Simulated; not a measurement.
The numbers below are computed, except where a source is named.
Exchange energies: the exact (Fock) value of the Kohn-Sham orbitals and density-functional approximations, as 100 (|E| - |E exact|)/|E exact|, negative where the magnitude is too small. Species: Ag35+ [Ne] 3s2; F2+ [He] 2s2 2p3; Mc [Rn] 5f14 6d10 7s2 7p3. Code: a radial shooting solver on a logarithmic mesh with Libxc functionals. Model: non-relativistic Kohn-Sham, PBE, spin-polarised, spherical densities, point nucleus. Every spin shell is full or empty, so the densities are truly spherical. Functionals are evaluated on that one density, not self-consistently.

functional,Ag35+,F2+,Mc
exact (hartree),-81.2528,-9.18532,-620.459
LDA,-7.64,-10.26,-3.26
B88,-0.03,-0.18,+0.01
PBE,-0.59,-0.85,-0.36
PW86,+0.33,+0.49,-0.54
OPTX,+0.19,-0.07,+2.26
WC,-1.55,-2.34,-0.57
AM05,-6.69,-8.47,-3.12
SOGGA,-3.43,-4.49,-1.59
B86b,+0.02,-0.12,-0.07
TPSS,+0.06,+0.28,-0.54
revTPSS,-0.71,-0.17,-0.90
MS2,-0.11,+0.27,-0.72
Tao-Mo,-0.40,+0.14,-0.85
TASK,-3.16,-2.59,-1.61

Time and hardware: 3 timed runs behind this took 0.14 to 0.55 s of wall time each, on one thread (processor not recorded).
